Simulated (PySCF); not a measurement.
## Finite-field polarisability of Nb²⁺ (niobium, charge +2)

[Kr] 4d3, high-spin 4F determinant. Calculation: PySCF 2.14, in def2-TZVPPD with the def2 core potential (28 electrons) (6s4p3d2f1g, 56 functions); a scalar-relativistic core potential. Frozen: 4s2 4p6. Energy changes in a uniform field (μhartree):

```tsv
axis	F (au)	HF	MP2	CCSD	CCSD(T)
x	0.0045	-98.799	-99.773	-100.522	-100.572
x	0.009	-395.266	-399.164	-402.165	-402.365
y	0.0045	-98.799	-99.773	-100.522	-100.572
y	0.009	-395.266	-399.164	-402.165	-402.365
z	0.0045	-98.799	-99.773	-100.522	-100.572
z	0.009	-395.266	-399.164	-402.165	-402.365
```

Problem. Derive α along x at CCSD(T) from the two fields.

Solution. With ΔE = −αF²/2 − γF⁴/24, α = −(16 ΔE(F) − ΔE(2F))/(6F²) = 9.932 bohr³.

Problem. And the mean polarisability at each level?

Solution. HF 9.757, MP2 9.854, CCSD 9.927, CCSD(T) 9.932 bohr³.
